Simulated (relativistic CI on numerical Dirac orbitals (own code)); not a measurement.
**Forbidden lines of Og⁴⁷⁺**

Computed by Dirac-Coulomb-Breit CI, orbitals from a KLI potential per configuration, model QED, unscaled Slater integrals (own radial code, finite nucleus).

Configuration list (outside the closed core [Kr] 4d10 4f14): 5s2.5p6.5d3, 5s2.5p6.5d2.5f, 5s2.5p5.5d4, 5s2.5p6.5d2.5g, 5s2.5p6.5d2.6s, 5s.5p6.5d4, 5s2.5p6.5d.5f.6s, 5s2.5p6.5d2.6p, 5s2.5p6.5d.5f.5g, 5s.5p6.5d3.5f, 5s2.5p6.5d.5f2, 5s2.5p6.5f3, 5s2.5p6.5f2.5g, 5s2.5p6.5f2.6s, 5s2.5p6.5f2.6p, 5s2.5p6.5d.5g2, 5s2.5p6.5f.5g2, 5s2.5p6.5g3, 5s2.5p6.5g2.6s, 5s2.5p6.5g2.6p, 5s2.5p6.5d.6s2, 5s2.5p6.5f.6s2, 5s2.5p6.5g.6s2, 5s2.5p6.6s2.6p, 5s2.5p6.5d.5g.6s, 5s2.5p6.5f.5g.6s, 5s2.5p6.5g.6s.6p, 5p6.5d5, 5p5.5d6. Double excitations out of closed p, d and f shells are left out; levels of such configurations are missing from the list, as are those of other unlisted configurations, and high levels can miss mixing partners. These lack a partner that the ground configuration has and come out too high: 5s.5p6.5d3.5f.

| λ vac (nm) | Lower | Upper | Type | A (s⁻¹) | E lower (cm⁻¹) | E upper (cm⁻¹) |
| --- | --- | --- | --- | --- | --- | --- |
| 19.862 | 5s2.5p6.5d3 4P_3/2 [10] | 5s2.5p6.5d3 2D_5/2 [19] | M1 | 9.74e+05 | 900591 | 1404075 |
| 20.284 | 5s2.5p6.5d3 4P_5/2 [12] | 5s2.5p6.5d3 2D_5/2 [19] | M1 | 8.57e+05 | 911071 | 1404075 |
| 20.629 | 5s2.5p6.5d3 2G_7/2 [6] | 5s2.5p6.5d3 2F_5/2 [15] | M1 | 4.37e+05 | 458301 | 943052 |
| 21.001 | 5s2.5p6.5d3 4F_5/2 [2] | 5s2.5p6.5d3 4P_3/2 [10] | M1 | 7.39e+05 | 424430 | 900591 |
| 21.055 | 5s2.5p6.5d3 4P_3/2 [10] | 5s2.5p6.5d3 2P_3/2 [18] | M1 | 1.12e+06 | 900591 | 1375544 |
| 21.157 | 5s2.5p6.5d3 2D_5/2 [7] | 5s2.5p6.5d3 2D_3/2 [16] | M1 | 9.08e+05 | 527592 | 1000240 |
| 21.187 | 5s2.5p6.5d3 4P_3/2 [3] | 5s2.5p6.5d3 4P_5/2 [12] | M1 | 1.04e+06 | 439087 | 911071 |
| 21.424 | 5s2.5p6.5d3 4F_7/2 [8] | 5s2.5p6.5d3 2G_9/2 [17] | M1 | 1.67e+06 | 874398 | 1341162 |
| 21.530 | 5s2.5p6.5d3 4P_5/2 [12] | 5s2.5p6.5d3 2P_3/2 [18] | M1 | 9.71e+05 | 911071 | 1375544 |
| 21.558 | 5s2.5p6.5d3 2H_9/2 [5] | 5s2.5p6.5d3 2H_11/2 [13] | M1 | 6.01e+05 | 457978 | 921841 |
| 21.668 | 5s2.5p6.5d3 4P_3/2 [3] | 5s2.5p6.5d3 4P_3/2 [10] | M1 | 1.76e+06 | 439087 | 900591 |
| 22.022 | 5s2.5p6.5d3 4P_1/2 [4] | 5s2.5p6.5d3 2P_1/2 [11] | M1 | 1.84e+06 | 455581 | 909668 |
| 22.224 | 5s2.5p6.5d3 4F_5/2 [2] | 5s2.5p6.5d3 4F_7/2 [8] | M1 | 2.17e+06 | 424430 | 874398 |
| 22.278 | 5s2.5p6.5d3 4F_9/2 [9] | 5s2.5p6.5d3 2G_9/2 [17] | M1 | 1.19e+06 | 892285 | 1341162 |
| 22.775 | 5s2.5p6.5d3 2D_3/2 [1] | 5s2.5p6.5d3 4P_3/2 [3] | M1 | 1.25e+06 | 0 | 439087 |
| 23.025 | 5s2.5p6.5d3 2H_9/2 [5] | 5s2.5p6.5d3 4F_9/2 [9] | M1 | 1.02e+06 | 457978 | 892285 |
| 23.042 | 5s2.5p6.5d3 2G_7/2 [6] | 5s2.5p6.5d3 4F_9/2 [9] | M1 | 5.78e+05 | 458301 | 892285 |
| 23.561 | 5s2.5p6.5d3 2D_3/2 [1] | 5s2.5p6.5d3 4F_5/2 [2] | M1 | 1.62e+06 | 0 | 424430 |
| 24.033 | 5s2.5p6.5d3 2G_7/2 [6] | 5s2.5p6.5d3 4F_7/2 [8] | M1 | 5.15e+05 | 458301 | 874398 |
| 24.070 | 5s2.5p6.5d3 2D_5/2 [7] | 5s2.5p6.5d3 2F_5/2 [15] | M1 | 5.04e+05 | 527592 | 943052 |

Terms are leading LS components. Brackets give the number of a level in order of energy, since labels repeat. The list gives strong lines, with weight on those to low levels, among the lowest 200 of 2471 levels, so that lines to higher ones, which can be the strongest, are missing. Levels whose partners in the same complex of configurations lie outside the list can be far off, and so can their lines. Rates are taken at the computed energies, electric ones in the length gauge.

At this charge energies of transitions that change n are usually good to better than 1 %, and those within a shell (Δn = 0) to a few per cent.

LS names give the leading component of a level, which can be under half, so a name can repeat, a term be missing and a line seem to break the LS rules.

The run behind this took 2.9 s (wall time) on one thread of Intel Xeon 6975P-C (Granite Rapids). The host was shared with other jobs.
